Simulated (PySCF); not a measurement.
Isomers of C6H11N3Si, one GFN2-xTB conformer each. Single-point energies are computed at PBE0/pcSseg-1 (PySCF, gas phase, no added dispersion term), electronic only.

Question: Rank them by PBE0/pcSseg-1 energy, lowest first (kcal/mol).
A. `[CH2:1]=[CH:2][c:3]1[cH:4][n:5]([SiH:6]([CH3:7])[CH3:8])[n:9][n:10]1` with C1–C2–C3–C4 -1°, C4–N5–Si6–C7 157°
B. `C[Si](C)(C)c1nccnn1`
C. `[CH3:1][c:2]1[n:3][n:4][n:5]([SiH3:6])[c:7]1[CH:8]1[CH2:9][CH2:10]1` with N5–C7–C8–C9 71°
D. `C[Si](C)(C)c1cnncn1`

Answer: A (0.0), B (2.1), D (2.1), C (22.5).

As drawn, the lowest has an Si–C bond and a C=C bond outside aromatic rings, which the highest lacks; the highest has a three-membered ring, which the lowest lacks. Neighbours under 2.5 kcal/mol apart (C=Cc1cn([SiH](C)C)nn1 and C[Si](C)(C)c1nccnn1; C[Si](C)(C)c1nccnn1 and C[Si](C)(C)c1cnncn1) can change places with a better method, another conformer or zero-point energy. GFN2-xTB itself gives, in the same order: 19.5, 42.8, 41.7, 0.0. GFN2-xTB puts Cc1nnn([SiH3])c1C1CC1 lowest instead; measured from each level's own lowest isomer, the values differ by up to 40.7 kcal/mol (C[Si](C)(C)c1nccnn1: 42.8 against 2.1).

Q: Which frontier levels, dipoles and rotational constants go with these structures?

A: 
```json
{"SMILES": "C=Cc1cn([SiH](C)C)nn1", "HOMO (eV, PBE0/pcSseg-1)": "-6.64", "LUMO (eV)": "-0.75", "dipole (D)": "4.19", "A, B, C (MHz)": "2731, 603.5, 543.1"}
{"SMILES": "C[Si](C)(C)c1nccnn1", "HOMO (eV, PBE0/pcSseg-1)": "-6.68", "LUMO (eV)": "-1.95", "dipole (D)": "2.25", "A, B, C (MHz)": "2047, 768.1, 684.0"}
{"SMILES": "C[Si](C)(C)c1cnncn1", "HOMO (eV, PBE0/pcSseg-1)": "-6.59", "LUMO (eV)": "-1.99", "dipole (D)": "3.73", "A, B, C (MHz)": "2063, 741.9, 665.1"}
{"SMILES": "Cc1nnn([SiH3])c1C1CC1", "HOMO (eV, PBE0/pcSseg-1)": "-6.91", "LUMO (eV)": "-0.13", "dipole (D)": "4.60", "A, B, C (MHz)": "1415, 1180, 676.4"}
```

Q: As an exercise, what shares would exp(−E/RT) give at 500 K from these electronic energies alone (no entropy, no degeneracies)?

A: RT = 0.994 kcal/mol: C=Cc1cn([SiH](C)C)nn1 80.5 %, C[Si](C)(C)c1nccnn1 9.8 %, C[Si](C)(C)c1cnncn1 9.7 %, Cc1nnn([SiH3])c1C1CC1 under 0.1 %.

Timing: 4 timed runs behind this (PBE0/pcSseg-1 NMR shielding; inputs of 21 atoms) needed 54 s to 2.1 min of wall time each, on one thread of Arm Neoverse N1 or Arm Neoverse V1 (where recorded). Some hosts were shared with other jobs, which can slow a run.
